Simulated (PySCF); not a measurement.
The same groups moved round the core (styrene silyl+vinyl). Isolated molecules, 0 K electronic values unless said otherwise. One relaxed conformer stands for each flexible species; it need not be the lowest. Strings in code marks are SMILES.

Level of theory: PBE-D3(BJ)/def2-TZVP // B3LYP-D3(BJ)/def2-SVP (PySCF 2.14.0). All candidates: neutral, multiplicity 1. Excitations are Tamm–Dancoff values on a coarser integration grid. The basis has no diffuse functions, so Rydberg states are missing or too high.

```json
{
 "S1 excitation (TDA)": "4.11 eV",
 "HOMO": "-5.51 eV",
 "HOMO–LUMO gap": "3.06 eV"
}
```

Question: Name which member has these values.
(A) `C=C/C([SiH3])=C/c1ccccc1` (C–C–C–Si torsion -10°, C–C–C–C torsion -148°)
(B) `C=CC(=C)c1ccc([SiH3])cc1` (C–C–C–C torsion -170°, C–C–C–C torsion -127°)
(C) `C=C/C=C(/[SiH3])c1ccccc1` (C–C–C–C torsion -180°, Si–C–C–C torsion -89°)
(D) `C=C/C=C/c1ccc([SiH3])cc1` (C–C–C–C torsion 180°, C–C–C–C torsion -2°)

Answer: A, `C=C/C([SiH3])=C/c1ccccc1` (C–C–C–Si torsion -10°, C–C–C–C torsion -148°). The others give `C=CC(=C)c1ccc([SiH3])cc1` (C–C–C–C torsion -170°, C–C–C–C torsion -127°): 4.19 eV, -5.75 eV, 3.64 eV; `C=C/C=C/c1ccc([SiH3])cc1` (C–C–C–C torsion 180°, C–C–C–C torsion -2°): 4.00 eV, -5.41 eV, 2.83 eV; `C=C/C=C(/[SiH3])c1ccccc1` (C–C–C–C torsion -180°, Si–C–C–C torsion -89°): 3.91 eV, -5.88 eV, 3.65 eV
